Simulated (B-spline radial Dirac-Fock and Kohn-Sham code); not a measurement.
X-ray emission lines of Bk⁵⁷⁺

System: the Bk⁵⁷⁺ ion, configuration [Kr] 4d4.

The run's input, task.json:

```json
{"items": [{
  "Z": 97,
  "q": 57,
  "cfg": [[1, 0, 2], [2, 0, 2], [2, 1, 6], [3, 0, 2], [3, 1, 6], [3, 2, 10], [4, 0, 2], [4, 1, 6], [4, 2, 4]],
  "A": 247,
  "rrms": 5.8153,
  "do": ["binding"]
}]}
```

Run with: `python xray_run.py task.json out`

These are calculated numbers from a radial finite-basis atomic code; the model is relaxed Dirac-Fock hole states (ΔSCF) with Breit and QED corrections and a finite nucleus. A line energy is the difference of two single-hole energies; the list is a selection of electric-dipole transitions between resolved j subshells. The model has no electron correlation.

```tsv
line	energy (eV)	wavelength (Å)
K-N3	130877.5	0.094733
K-N2	130483.4	0.095019
K-M3	126712.9	0.097847
K-M2	125514.1	0.098781
K-L3	112127.7	0.11057
K-L2	107186.0	0.11567
L1-N3	24582.7	0.50436
L1-N2	24188.5	0.51257
L2-N1	23110.8	0.53648
L1-M3	20418.0	0.60723
L2-M4	20125.1	0.61607
L1-M2	19219.2	0.64511
L3-N1	18169.1	0.68239
L2-M1	17933.2	0.69137
L3-M5	15417.7	0.80417
L3-M4	15183.4	0.81658
L3-M1	12991.4	0.95435
M5-N3	3332.1	3.7209
M4-N2	3172.2	3.9084
```
